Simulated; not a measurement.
Question: The mean radii <r> (bohr) of the occupied orbitals of an atom or ion are listed with their occupations. Method: non-relativistic Kohn-Sham, LDA (Slater exchange, Perdew-Wang correlation), spin-unpolarised, spherical densities, point nucleus; computed with a radial shooting solver on a logarithmic mesh with Libxc functionals.

orbital  occ.      <r>
1s          2  0.01575
2s          2  0.06555
2p          6  0.05522
3s          2   0.1577
3p          6   0.1488
3d          8   0.1281

Name the element and its charge.

Answer: Z = 96, curium, charge +70: Cm70+ in [Ar] 3d8. The 1s radius gives Z: for a bare nucleus <r> = 1.5/Z, 0.01562 bohr for Z = 96, and screening makes it slightly larger (0.01575 here). The occupations add up to 26, and the charge is Z minus that.

The calculation behind this took 0.06 s of wall time on one thread (processor not recorded).
